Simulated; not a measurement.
Reactions of `CB(N)O`.

Computed with an electronic-structure code on PBE0-D4/def2-TZVP structures; ΔE is electronic, products minus reactants. CCSD(T)/CBS adds triple-zeta CCSD(T) − MP2 to the extrapolated MP2 energy (def2 sets, frozen cores). This one scheme is used for every species. Functionals use def2-TZVPP. B3LYP here is the variant with VWN-RPA as its local correlation; programs differ in this. For Ga outer-core shells are correlated without core-valence functions, which leaves a few kJ/mol of doubt a bond. Scalar relativity is left out up to krypton. One conformer a species, not always the lowest.

| reaction | B3LYP-D4 (eV) | CCSD(T)/CBS(def2) (eV) |
| --- | --- | --- |
| `CB(N)O` + `CC[Si]SC` → `CSB(C)N` + `CC[Si]O` | 0.28 | 0.25 |
| `CB(N)O` + `OCF` → `CB(O)OCF` + NH₃ | -0.21 | -0.22 |
| `CB(N)O` + NH₃ → `NB(N)O` + CH₄ | -0.82 | -0.77 |
| `CB(N)O` + `O=[CH][GaH][F]` → `NB(O)C=O` + `[CH3][GaH][F]` | -0.20 | -0.26 |
| `CB(N)O` + CH₃OH → `COB(C)O` + NH₃ | -0.30 | -0.31 |
| `CB(N)O` + `COCCO` → `CB(O)CO` + `COCN` | 1.49 | 1.52 |

Largest T1 diagnostic: 0.016, for `O=[CH][GaH][F]`.

Wall-clock times of runs on species here: PBE0-D4/def2-TZVP vibrational analysis (13 runs), 1.7 s to 3.7 min each. They ran on 2 to 4 threads of various AMD EPYC and Arm Neoverse processors (where recorded). Some shared hosts; development build.
